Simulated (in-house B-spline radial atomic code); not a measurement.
## RPA and G0W0 on HSE06: the darmstadtium ion Ds³⁺

Configuration [Rn] 5f14 6d5 7s2, highest spin, mean-field start HSE06. Computed with a B-spline radial code for spherical atoms: all electrons, scalar-relativistic (spin-free one-electron X2C), finite nucleus, each spin shell either full or empty, empty states to l = 9 with an (l + 1/2)⁻⁴ tail; G0W0 by contour deformation at full frequency.

The configuration is carried over from the isoelectronic series.

Without the two-electron picture change, the correlation of inner shells comes somewhat too large for so heavy an element.

Command:
```bash
python run_gw.py task.json out
```
Settings (radii: box in bohr, nucleus in fm):
```
Z                        110
electrons                107
configuration            [Rn] 5f14 6d5 7s2
hamiltonian              x2c
method                   hse06
lmax                     9
rms_radius               6.05221
spin_polarised           True
box_radius               14.14
intervals                67
ion_configuration        [Rn] 5f14 6d5 7s1
```

Run time, properties included: 30 s on 1 thread of Arm Neoverse V1, with other jobs on the host.

Energies (hartree):

```
                                     term         value
                         mean-field total  -44773.29280
Hartree-Fock functional on these orbitals  -44759.99784
                      direct second order       -11.865
                    second-order exchange        2.9728
                         SOSEX correction        2.7065
```

Q: What is the RPA correlation energy, and what remains with SOSEX?

A: RPA gives -10.38 hartree (-2.64 eV per electron); RPA + SOSEX gives -7.6736, and the second-order doubles -8.8923 hartree (no singles). RPA lacks exchange-type terms and so overcorrelates at short range.

Quasi-particle levels (eV):

| level | occupied | mean field | Σx - vxc | Σc | QP weight | G0W0 |
| --- | --- | --- | --- | --- | --- | --- |
| 7s down | yes | -35.71 | -1.60 | ? | ? | ? |
| 6d up | yes | -41.75 | -5.12 | -0.38 | 0.927 | -47.25 |
| 6d down | no | -35.51 | 7.27 | -3.40 | 0.912 | -31.63 |

G0W0 = mean field + (Σx - vxc) + Σc, with Σc (partial-wave tail included) taken at the quasi-particle energy. Only the outer levels were computed. Levels of low weight are left out.

Q: Where does G0W0 put 7s down?

A: At -39.85 eV, with Σc = -2.53 eV and a quasi-particle weight of 0.926.

Q: What does it cost to remove one electron (to [Rn] 5f14 6d5 7s1) by differences of total energies, each species on its own start (correlation terms add to the Hartree-Fock functional)?

A: HSE06 39.27 eV, Hartree-Fock functional 36.96 eV, + RPA 40.42 eV, + RPA + SOSEX 39.09 eV, + second order 40.74 eV.
